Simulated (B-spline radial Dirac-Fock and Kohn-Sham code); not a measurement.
## Binding energies of Fm⁷¹⁺ at several levels of theory

System: fermium as Fm⁷¹⁺, configuration [Ar] 3d10 4s1.

The density-functional columns are spherical, spin-unpolarised Dirac-Kohn-Sham results without Breit or QED terms: −ε is minus the orbital energy of the initial state and ΔSCF the difference of two total energies. The reference in the last column comes from relaxed Dirac-Fock hole states (ΔSCF) with Breit and QED corrections and a finite nucleus. All numbers are from a radial atomic solver, in eV; a selection of levels is shown. The Kohn-Sham columns are given as differences from the reference. For the 1s level of heavy atoms much of the gap between ΔSCF and the reference is the Breit and QED part, -988.6 eV here; for other levels the error of the functional can be larger.

```
level  LDA −ε − DF  LDA ΔSCF − DF  Dirac-Fock
   1s        +61.6        +1001.7    146914.7
   2s       -216.9           +3.6     32449.1
2p1/2       -124.2         +155.3     31535.7
2p3/2       -189.4          +25.7     25725.3
3p1/2       -108.0          -11.0     11388.8
3p3/2       -111.4          -27.1      9943.2
3d3/2        -84.7          +13.4      9357.4
3d5/2        -89.7           +4.4      9077.4
   4s        -22.7          +21.4      5859.9
```

For the outermost level NIST gives 5860 ± 60 eV (theoretical); the differences from it are LDA −ε -22.72, LDA ΔSCF +21.33, Dirac-Fock -0.06 eV.

Values without a named source are computed, but for edge energies of neutral atoms, which are taken from tables.
